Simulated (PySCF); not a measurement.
OTe (SMILES O=[Te]), triplet, geometry from GFN2-xTB (core potentials on Te); PBE0/def2-SVP in PySCF.

This input is right and runs as meant.

Here is a job for PySCF.
```python
from pyscf import gto, scf, dft

mol = gto.Mole()
mol.atom = '''
    O    -0.00000000   -0.00000000   -1.56412835
    Te    0.00000000    0.00000000    0.24063513
'''
mol.basis = 'def2-svp'
mol.ecp = {'Te': 'def2-svp'}
mol.spin = 2
mol.verbose = 4
mol.build()

mf = dft.UKS(mol)
mf.xc = 'pbe0'
mf.kernel()
```

It converges to -343.04134 Eh.

Edit:
```diff
 mf = dft.UKS(mol)
-mf.xc = 'pbe0'
+mf.xc = '0.25*HF + PBE, PBE'
 mf.kernel()
```

Q: What happens when this is run?

A: The exchange weights add up to more than one. The run ends without an error, but with the wrong result: -350.05767 Eh against -343.04134 Eh for the correct input (-7.02 Eh). Signs: functional in use 0.25*HF + PBE, PBE in place of pbe0.

Edit:
```diff
 mf = dft.UKS(mol)
-mf.xc = 'pbe0'
+mf.xc = '0.25*HF + 0.75*PBE + PBE'
 mf.kernel()
```

Q: What happens when this is run?

A: The text has no comma between exchange and correlation. The run ends without an error, but with the wrong result: -372.57671 Eh against -343.04134 Eh for the correct input (-29.54 Eh). Signs: functional in use 0.25*HF + 0.75*PBE + PBE in place of pbe0; <S^2> 2.02 in place of 2.01.
